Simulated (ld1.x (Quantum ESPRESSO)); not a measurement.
PBE PAW dataset for iron (Fe), scalar-relativistic all-electron reference.

iron, PAW, made with ld1.x (Quantum ESPRESSO) 7.5 (PBE, scalar-relativistic). Core [Ne], reference 3s2 3p6 3d6 4s1.75 4p0.25. Waves: 3s (bound): rcut 1.10, rcutus 1.30 bohr; 4s (bound): rcut 1.10, rcutus 1.30 bohr; 3p (bound): rcut 0.30, rcutus 0.35 bohr; 4p (bound): rcut 0.30, rcutus 0.35 bohr; 3d (bound): rcut 0.80, rcutus 1.05 bohr; 3d channel at 0.15 Ry: rcut 0.80, rcutus 1.05 bohr. Local part: all-electron potential smoothed inside 1.10 bohr (lloc = -1). Core correction: Bessel-smoothed model core inside 0.30 bohr. Augmentation charge: PSQ, inside the norm-conserving radii.

All-electron outer shells of the reference configuration (PBE, scalar-relativistic, ld1.x):

| shell | level (eV) | outermost node (bohr) | outermost maximum (bohr) |
| --- | --- | --- | --- |
| 2s | -820.17 | 0.08 | 0.22 |
| 2p | -698.90 | – | 0.18 |
| 3s | -94.48 | 0.33 | 0.70 |
| 3p | -60.51 | 0.30 | 0.72 |
| 3d | -7.96 | – | 0.71 |
| 4s | -5.59 | 1.00 | 2.41 |
| 4p | -1.55 | 1.10 | 3.29 |

Q: Is a potential produced?

A: No. ld1.x (Quantum ESPRESSO) 7.5 stopped with "new_paw_hamiltonian: negative rho": the spherical valence density built from the smooth waves and the augmentation charge turned negative at some radius.

Cost: the run behind this lasted 0.73 s of wall time on one thread (processor not recorded).
